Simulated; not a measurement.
A set of 12 reactions (ligand exchange), with CCSD(T)/CBS values in kJ/mol:

| reaction | ΔE |
| --- | --- |
| `CB(Cl)[SeH]` + `CC(=O)O` → `CB(Cl)OC(C)=O` + H₂Se | -26.4 |
| `O[SiH2]S[SiH2][SiH3]` + `C=C(O)Cl` → `C=C(Cl)O[SiH3]` + `O[SiH2]S[SiH3]` | -86.3 |
| `CC#CC[SiH3]` + `O[SiH2][NH][AlH2]` → `[AlH2][NH][SiH2]O[SiH3]` + `CC#CC` | -109.8 |
| `[AlH2][SiH2]BC[SiH3]` + `OB(O[SiH3])O[SiH3]` → `[SiH3]OB(O[SiH3])O[SiH3]` + `CB[SiH2][AlH2]` | -86.7 |
| `CC#[C][GeH3]` + `[SiH3]S` → `[SiH3][S][GeH3]` + `C#CC` | -32.4 |
| `N[SiH2]OCO` + `N[SiH](N)F` → `N[SiH2]N[SiH](N)F` + `OCO` | 29.8 |
| `O[SiH2][SiH2][SnH3]` + H₂S → `O[SiH2][SiH2]S` + `[SnH4]` | -16.2 |
| `F[Si](F)(F)[SnH3]` + `N=C=O` → `O=C=[N][SnH3]` + `F[SiH](F)F` | -38.8 |
| `[OH][AlH][Zn][F]` + `CC(C)(C)O` → `CC(C)(C)[O][Zn][F]` + `[OH][AlH2]` | 22.4 |
| `[SiH3][O][SnH3]` + `[SiH3]S` → `[SiH3][S][SnH3]` + `O[SiH3]` | -34.1 |
| `C[NH][GeH3]` + H–F → `[F][GeH3]` + CH₃NH₂ | -49.1 |
| `[BH2][GaH][GeH2][CH3]` + H–F → `[BH2][GaH][F]` + `[CH3][GeH3]` | -55.5 |

Program: an electronic-structure code. Geometries: PBE0-D4/def2-TZVP. ΔE: electronic, gas phase. CCSD(T)/CBS is the MP2 limit (def2-TZVPP, def2-QZVPP) plus CCSD(T) − MP2 in def2-TZVPP, frozen cores. This one scheme is used for every species. Functionals use def2-TZVPP. B3LYP here is the variant with VWN-RPA as its local correlation; programs differ in this. Elements past krypton have def2 core potentials. For Ga, Ge, Se, Sn outer-core shells are correlated without core-valence functions, which leaves a few kJ/mol of doubt a bond. Scalar relativity is left out up to krypton. Each species was taken in one conformer, which may not be the lowest.

Question: Give the mean, mean absolute and largest difference (level minus CCSD(T)/CBS, kJ/mol) for: r2SCAN-D4, PBE0-D4, B3LYP-D4, ωB97X-V, B2PLYP, r2SCAN, HF/def2-TZVPP, MP2/def2-TZVPP, SCS-MP2/def2-TZVPP, CCSD/def2-TZVPP, CCSD(T)/def2-TZVPP, MP2/def2-QZVPP, SCS-MP2/def2-QZVPP, HF/CBS(def2). (Estimate.)

Answer: Computed: 
| level | mean | mean absolute | largest |
| --- | --- | --- | --- |
| r2SCAN-D4 | -0.1 | 4.8 | -12.6 |
| PBE0-D4 | 4.8 | 8.8 | 18.3 |
| B3LYP-D4 | -1.9 | 5.2 | -11.9 |
| ωB97X-V | -2.5 | 5.2 | -18.4 |
| B2PLYP | -3.4 | 6.3 | -16.3 |
| r2SCAN | -0.1 | 5.3 | -14.0 |
| HF/def2-TZVPP | -13.5 | 19.4 | -37.3 |
| MP2/def2-TZVPP | -2.7 | 4.3 | -9.9 |
| SCS-MP2/def2-TZVPP | -5.5 | 7.9 | -15.2 |
| CCSD/def2-TZVPP | -2.4 | 4.7 | -8.2 |
| CCSD(T)/def2-TZVPP | -1.3 | 2.9 | 6.2 |
| MP2/def2-QZVPP | -2.4 | 3.7 | -9.1 |
| SCS-MP2/def2-QZVPP | -5.3 | 6.9 | -14.2 |
| HF/CBS(def2) | -14.8 | 20.5 | -40.8 |

The largest T1 diagnostic in the set is 0.018, for `N=C=O` (customary mark 0.02).

CCSD(T)/CBS is a level of theory with its own doubt, and the functionals carry their triple-zeta basis error, so these figures describe this set and don't rank the functionals.

Wall-clock times of runs on species here (2 to 16 atoms): PBE0-D4/def2-TZVPP single point (46 runs), 0.15 to 7.5 s each on 2 to 4 threads, plus one NVIDIA H100 GPU for 5 of the runs; wB97X-V/def2-TZVPP single point (46 runs), 0.4 to 16 s each on 2 to 4 threads, plus one NVIDIA H100 GPU for 5 of the runs; MP2/def2-QZVPP single point (36 runs), 3.2 to 50 s each on 2 to 4 threads, plus one NVIDIA H100 GPU for 5 of the runs; PBE0-D4/def2-TZVP vibrational analysis (35 runs), 1.2 s to 4.9 min each on 2 to 4 threads, plus one NVIDIA H100 GPU for 3 of the runs. They ran on various AMD EPYC, Arm Neoverse and Intel Xeon processors (where recorded). Some hosts and some GPUs were shared, so the times are rough. The program was a development build.
